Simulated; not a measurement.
Q: Charge is removed step by step from the 6s down level of Bi3+, starting from [Xe] 4f14 5d10 6s(up 1, down 1). Level of theory: scalar-relativistic Kohn-Sham, LDA (Slater exchange, Perdew-Wang correlation), spin-polarised, spherical densities, finite nucleus; Fermi nuclear charge, rms radius 5.5211 fm (a radial shooting solver on a logarithmic mesh with Libxc functionals). At the starting occupation the eigenvalue is -40.457 eV. Estimate the energy to remove one whole electron from this level, the eigenvalue at the end, and how far E(n) bends from a straight line.

A: Delta-SCF 45.652 eV; final eigenvalue -50.894 eV; the deviation from the straight line is -1.305 eV at 0.5 electron removed, the largest on the grid computed. Slater's transition state (half an electron removed) gives 45.666 eV. Integrating minus the eigenvalue over the occupation (Janak's theorem) gives 45.669 eV. In this scalar-relativistic scheme the density is built from large components alone, so the theorem holds only approximately. The mean slope of the eigenvalue, de/dn, is 10.4 eV per electron. Ionisation energy of Bi3+ in the NIST Atomic Spectra Database: 45.4 eV (measured).

Beside tabulated values, note that scalar-relativistic runs lack spin-orbit coupling.

Cost: 5 timed runs behind this took 0.26 to 0.27 s of wall time each (median 0.26 s), on one thread (processor not recorded).
